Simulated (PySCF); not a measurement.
Isomers of C5H8F3OP, mass 172.026 u with the commonest isotopes. Method used: PBE0/pcSseg-1 in PySCF (dipole) on a GFN2-xTB geometry, gas phase. One conformer each, none proved a minimum here; rigid rotors.

Question: Order these by rotational constant B, smallest first.
A. `[CH3:1][P@:2](=[O:3])([CH:4]1[CH2:5][CH2:6]1)[C:7]([F:8])([F:9])[F:10]` with C1–P2–C4–C5 165°
B. `[CH3:1]/[CH:2]=[CH:3]/[P@@:4]([CH3:5])(=[O:6])[C:7]([F:8])([F:9])[F:10]` with C2–C3–P4–C5 -133°
C. `[CH3:1][C@H:2]1[CH2:3][P@:4](=[O:5])([C:6]([F:7])([F:8])[F:9])[CH2:10]1` with C1–C2–C3–P4 136°, C2–C3–P4–O5 -138°, C3–P4–C10–C2 12°, C1–C2–C10–P4 -136°

Answer: B (774.7 MHz), C (841.8 MHz), A (938.9 MHz).

Question: Order these by rotational constant A, largest first.
A. `[CH3:1][C@H:2]1[CH2:3][P@:4](=[O:5])([C:6]([F:7])([F:8])[F:9])[CH2:10]1` with C1–C2–C3–P4 136°, C2–C3–P4–O5 -138°, C3–P4–C10–C2 12°, C1–C2–C10–P4 -136°
B. `[CH3:1]/[CH:2]=[CH:3]/[P@@:4]([CH3:5])(=[O:6])[C:7]([F:8])([F:9])[F:10]` with C2–C3–P4–C5 -133°
C. `[CH3:1][P@:2](=[O:3])([CH:4]1[CH2:5][CH2:6]1)[C:7]([F:8])([F:9])[F:10]` with C1–P2–C4–C5 165°

Answer: A (1909 MHz), C (1684 MHz), B (1647 MHz).

Question: Order these by rotational constant C, smallest first.
A. `[CH3:1]/[CH:2]=[CH:3]/[P@@:4]([CH3:5])(=[O:6])[C:7]([F:8])([F:9])[F:10]` with C2–C3–P4–C5 -133°
B. `[CH3:1][C@H:2]1[CH2:3][P@:4](=[O:5])([C:6]([F:7])([F:8])[F:9])[CH2:10]1` with C1–C2–C3–P4 136°, C2–C3–P4–O5 -138°, C3–P4–C10–C2 12°, C1–C2–C10–P4 -136°
C. `[CH3:1][P@:2](=[O:3])([CH:4]1[CH2:5][CH2:6]1)[C:7]([F:8])([F:9])[F:10]` with C1–P2–C4–C5 165°

Answer: A (685.9 MHz), B (741.8 MHz), C (818.7 MHz).

```tsv
SMILES	point group	Ia (u·Å²)	Ib (u·Å²)	Ic (u·Å²)	κ	μa (D)	μb (D)	μc (D)
C[C@H]1C[P@](=O)(C(F)(F)F)C1	Cs	264.71	600.33	681.27	-0.83	3.78	2.66	0.00
C[P@](=O)(C1CC1)C(F)(F)F	C1	300.05	538.27	617.27	-0.72	1.92	0.43	3.65
C/C=C/[P@@](C)(=O)C(F)(F)F	C1	306.91	652.32	736.86	-0.81	2.81	0.07	3.42
```

Run times: 3 timed runs behind this (PBE0/pcSseg-1 NMR shielding; inputs of 18 atoms) needed 38 s to 2.5 min of wall time each, on one thread of Intel Xeon Platinum 8581C (where recorded). Some hosts were shared with other jobs.
